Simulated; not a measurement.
Starting geometry of a relaxation: CoH3, multiplicity 3.

```xyz
4

Co    -0.0149    -0.0033    -0.0009
H      1.5900    -0.0333     0.0084
H     -0.7633     1.3683     0.0067
H     -0.8118    -1.3316    -0.0142
```
Charge 0, spin multiplicity 3.

### Question
What does the optimisation end at, by B3LYP (VWN5)/def2-TZVP, unrestricted?

### Answer
After 12 energy evaluations the energy has fallen by 44.3 kcal/mol and it rearranges, and the centre is a narrow planar Y, with a short H···H contact of 0.81 Å; an H2 unit (H3–H4 0.81 Å) sits side-on at Co1. Against the intended bonding: Newly counted as bonds: H3–H4 (2.70 → 0.81 Å). The end point (C2v): minimum.

Final distances Co1–H2 1.563 Å, Co1–H3 1.711 Å, Co1–H4 1.711 Å; angles at Co1 27, 166, 166°.

No other multiplicity that converged ends lower. At the end point <S²> = 2.02. Bonds are judged by distance (1.2 times the sum of covalent radii, 1.32 for bridging hydrogen, 1.5 where pieces are held stiffly; atoms across a flat four-ring of two O, N, S or halogen bridges, and doubly bridged s-block atoms, are not joined).
